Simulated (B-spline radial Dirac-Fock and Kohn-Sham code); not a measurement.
# Form factor and incoherent scattering function of Pa¹⁰⁺

System: the Pa¹⁰⁺ ion in the configuration [Xe] 4f14 5d10 6s2 6p1.

These are calculated numbers from an atomic code on a B-spline grid; the model is configuration-average Dirac-Fock orbitals. f₀ is the Fourier transform of the spherical electron density, S the Waller-Hartree incoherent function, and s = sin θ/λ.

```
s (Å⁻¹)      f₀       S
      0  81.000   0.000
   0.06  80.322   0.676
   0.08  79.805   1.175
   0.09  79.496   1.467
   0.11  78.782   2.125
   0.13  77.949   2.864
   0.16  76.504   4.079
   0.19  74.859   5.367
   0.23  72.434   7.113
   0.27  69.837   8.828
   0.33  65.807  11.288
   0.39  61.821  13.632
   0.47  56.815  16.649
   0.57  51.247  20.280
   0.68  46.026  24.053
   0.82  40.552  28.498
   0.98  35.499  33.014
   1.18  30.364  37.656
   1.41  25.525  41.915
   1.69  20.932  46.288
   2.03  17.150  50.924
   2.44  14.469  55.749
   2.93  12.407  60.361
```

f₀ starts at the number of electrons, 81, and has fallen to half at s ≈ 0.82 Å⁻¹. The sum of ⟨r²⟩ over the electrons is 25.88 bohr².
